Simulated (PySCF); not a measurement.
Isomers of C5H9PS, mass 132.016 u with the commonest isotopes. Method used: wB97X-D/def2-SVPD in PySCF (dipole) on a GFN2-xTB geometry, gas phase. One conformer each, none proved a minimum here; rigid rotors.

Question: Order these by out-of-plane moment Σ m c² = (Ia + Ib − Ic)/2, smallest first.
A. `[CH3:1][CH2:2][P@@:3]1(=[S:4])[CH:5]=[C:6]1[CH3:7]` with C1–C2–P3–S4 55°
B. `[CH2:1]=[CH:2][C@@H:3]1[CH2:4][CH2:5][P@H:6]1=[S:7]` with C1–C2–C3–C4 128°, C2–C3–C4–C5 -144°, C3–C4–C5–P6 21°, C4–C5–P6–S7 -142°, C2–C3–P6–C5 140°
C. `[CH2:1]=[CH:2][P@@:3]1(=[S:4])[CH2:5][C@H:6]1[CH3:7]` with C1–C2–P3–S4 5°

Answer: B (22.20 u·Å²), C (39.93 u·Å²), A (61.86 u·Å²).

Question: Order these by rotational constant A, largest first.
A. `[CH2:1]=[CH:2][P@@:3]1(=[S:4])[CH2:5][C@H:6]1[CH3:7]` with C1–C2–P3–S4 5°
B. `[CH3:1][CH2:2][P@@:3]1(=[S:4])[CH:5]=[C:6]1[CH3:7]` with C1–C2–P3–S4 55°
C. `[CH2:1]=[CH:2][C@@H:3]1[CH2:4][CH2:5][P@H:6]1=[S:7]` with C1–C2–C3–C4 128°, C2–C3–C4–C5 -144°, C3–C4–C5–P6 21°, C4–C5–P6–S7 -142°, C2–C3–P6–C5 140°

Answer: C (2466 MHz), A (2309 MHz), B (2093 MHz).

```json
{"SMILES": "C=C[P@@]1(=S)C[C@H]1C", "point group": "C1", "Ia (u·Å²)": "218.89", "Ib (u·Å²)": "334.32", "Ic (u·Å²)": "473.35", "κ": "-0.28", "μa (D)": "3.73", "μb (D)": "2.78", "μc (D)": "0.69"}
{"SMILES": "CC[P@@]1(=S)C=C1C", "point group": "C1", "Ia (u·Å²)": "241.46", "Ib (u·Å²)": "348.94", "Ic (u·Å²)": "466.68", "κ": "-0.28", "μa (D)": "3.24", "μb (D)": "3.74", "μc (D)": "0.81"}
{"SMILES": "C=C[C@@H]1CC[P@H]1=S", "point group": "C1", "Ia (u·Å²)": "204.91", "Ib (u·Å²)": "337.28", "Ic (u·Å²)": "497.79", "κ": "-0.33", "μa (D)": "4.04", "μb (D)": "2.38", "μc (D)": "0.63"}
```

Cost: 3 timed runs behind this (TDDFT wB97X-D/def2-SVPD; inputs of 16 atoms) took 49 s to 1.9 min of wall time each, on one thread of AMD EPYC or Arm Neoverse N1 (where recorded). Some hosts were shared with other jobs.
